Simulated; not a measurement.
Consider the ligand exchange at the Si–O bond: `CC(C)O[Si]O` + NH₃ → `CC(C)O[Si]N` + H₂O.

Gas-phase electronic energies from the program, PBE0-D4/def2-TZVP geometries. CCSD(T)/CBS is the MP2 limit (def2-TZVPP, def2-QZVPP) plus CCSD(T) − MP2 in def2-TZVPP, frozen cores. This one scheme is used for every species. DFT in def2-TZVPP. Each species was taken in one conformer, which may not be the lowest.

| level | ΔE (kJ/mol) |
| --- | --- |
| PBE-D4 | 38.6 |
| BLYP-D4 | 42.2 |
| r2SCANh | 40.7 |
| LC-ωPBE | 39.9 |
| SCS-MP2/def2-TZVPP | 41.8 |
| CCSD(T)/def2-TZVPP | 41.1 |
| SCS-MP2/def2-QZVPP | 40.2 |
| HF/CBS(def2) | 44.6 |

(1) What does CCSD(T)/CBS give? (Best estimate.)

Largest T1 diagnostic among the species: 0.013.

Answers

(1) Computed: +38.4 kJ/mol. The listed levels differ from it by 0.2, 3.8, 2.3, 1.5, 3.4, 2.7, 1.8, 6.2 kJ/mol.

Leaving LDA and LC-ωPBE aside and taking each functional with its dispersion term where it has one, the values, not all of them listed here, spread over 8.4 kJ/mol, from revPBE-D4 to B97M-V. LDA lies −3.0 kJ/mol from PBE without D4. In def2-TZVPP, CCSD(T) changes the Hartree–Fock value by −3.7 kJ/mol (the triples alone add −0.3 kJ/mol) and MP2 changes it by −4.6 kJ/mol.

CCSD(T)/CBS has its own doubt, a few kJ/mol and more with outer-core shells, so smaller differences from it don't rank the levels.

Wall-clock times of runs on species here (3 to 15 atoms): BLYP-D4/def2-TZVPP single point (4 runs), 0.2 to 3.9 s each; CCSD(T)/def2-TZVPP single point (4 runs), 0.3 s to 30 min each. They ran on 2 to 4 threads of various AMD EPYC and Arm Neoverse processors (where recorded). Some hosts were shared, and the program was a development build.
